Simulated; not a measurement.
All-electron atom: Md II in [Hg] 5f13 6p5.5 7s1 7p0.5 (fractional occupations, a model configuration). All-electron calculation, scalar-relativistic Kohn-Sham, PBE, spin-unpolarised, spherical densities, point nucleus. Program: a radial shooting solver on a logarithmic mesh with Libxc functionals.

X-ray form factor f0, the Fourier transform of the density (f0(0) = 100):

| sin(theta)/lambda (1/angstrom) | f0 (electrons) |
|---|---|
| 0.05 | 98.697 |
| 0.1 | 95.448 |
| 0.15 | 91.233 |
| 0.2 | 86.566 |
| 0.25 | 81.739 |
| 0.3 | 76.988 |
| 0.4 | 68.331 |
| 0.5 | 61.126 |
| 0.6 | 55.223 |
| 0.8 | 46.191 |
| 1 | 39.590 |
| 1.25 | 33.351 |
| 1.5 | 28.335 |
| 2 | 20.623 |

Cost: the calculation behind this took 0.22 s (wall time) on one thread (processor not recorded).
